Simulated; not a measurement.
The input:
Input:
```yaml
crystal:
  periodic: [false, false, false]
  atoms:
    - {symbol: C, position_ang: [-1.08267077, -0.02114820, -0.03195800]}
    - {symbol: Cl, position_ang: [0.64065512, 0.01251415, 0.01891069]}
    - {symbol: H, position_ang: [-1.42859924, -0.67442261, -0.85033520]}
    - {symbol: H, position_ang: [-1.48611056, -0.40516877, 0.91985068]}
    - {symbol: H, position_ang: [-1.48040265, 0.99374007, -0.19924927]}
basis:
  gaussian:
    orbitals: def2-SVP
hamiltonian:
  xc: {name: wB97M-V}
total_charge: 1
magnetization: {spin_polarized: true, initial_magnetization: 1}
```

Task: Give the <S^2> at the level WB97M-V/def2-SVP.

Result: 0.752

Task: Estimate the total energy that WB97M-V/def2-SVP returns for this input.

Result: -499.4628 Eh
